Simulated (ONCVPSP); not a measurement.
## Pseudopotential generation for tin: ONCV, PBE, scalar-relativistic.

ONCVPSP 4.0.1 was run on this input:

```
# ATOM AND REFERENCE CONFIGURATION
# atsym  z   nc   nv     iexc    psfile
  Sn 50.00    9    1        4      upf
#
#   n    l    f
    1    0    2.00
    2    0    2.00
    2    1    6.00
    3    0    2.00
    3    1    6.00
    3    2   10.00
    4    0    2.00
    4    1    6.00
    4    2   10.00
    5    0    2.00
#
# PSEUDOPOTENTIAL AND OPTIMIZATION
# lmax
    1
#
#   l,   rc,      ep,       ncon, nbas, qcut
    0    1.80    0.00    3    8    4.30
    1    1.45    0.20    4    8    5.70
#
# LOCAL POTENTIAL
# lloc, lpopt,  rc(5),   dvloc0
    1    5    1.45    0.00
#
# VANDERBILT-KLEINMAN-BYLANDER PROJECTORs
# l, nproj, debl
    0    2    1.70
    1    0    1.90
#
# MODEL CORE CHARGE
# icmod, fcfact, rcfact
    3    3.50    1.35
#
# LOG DERIVATIVE ANALYSIS
# epsh1, epsh2, depsh
   -2.00    5.00    0.02
#
# OUTPUT GRID
# rlmax, drl
    6.00    0.01
#
# TEST CONFIGURATIONS
# ncnf
    4
# nvcnf
#   n    l    f
    2
    5    0    2.00
    5    1    2.00
#
    2
    5    0    2.00
    5    1    1.00
#
    1
    5    0    1.00
#
    2
    5    0    2.00
    5    1    1.50
#
```

Command:

```bash
oncvpsp.x < Sn.dat > Sn.out
```

Output (shortened: citation, most of the input echo, consistency checks and plot data are left out):

```
ONCVPSP  (Optimized Norm-Conservinng Vanderbilt PSeudopotential)
scalar-relativistic version 4.0.1

#   n    l    f        energy (Ha)
    1    0    2.00    -1.0669040E+03
    2    0    2.00    -1.6161072E+02
    2    1    6.00    -1.4514178E+02
    3    0    2.00    -3.1705833E+01
    3    1    6.00    -2.6324328E+01
    3    2   10.00    -1.8041404E+01
    4    0    2.00    -5.5633395E+00
    4    1    6.00    -3.9378037E+00
    4    2   10.00    -1.5878882E+00
    5    0    2.00    -9.5884427E-01

Reference configufation results
  iterations    22
  all-electron total energy (Ha)   -6.17643687D+03

Begin loop to  construct optimized pseudo wave functions
and semi-local pseudopoentials for all angular momenta

   Wellstate for l =  0  n =  7
     eigenvalue =   0.7412
     asymptotic potential =   1.2412
     half-point radius =  4.6087

Calculating optimized projector #   1

 for l=   0

    Fraction of norm inside rc  0.296528
    Optimizing pswf for qcut=   4.30 a_B^-1,  ecut=   9.25 Ha
    Residual kinetic energy error=  3.15D-05 Ha
 ERROR pspot:  first pseudo wave function has node,          program will stop
 ERROR pspot: try changing psp parameters for this l
```

The run stopped because the optimised pseudo-wave of the first projector has a node, so the radial equation cannot be inverted for a potential.

The run took about 0.2 s on one core of a shared server CPU.
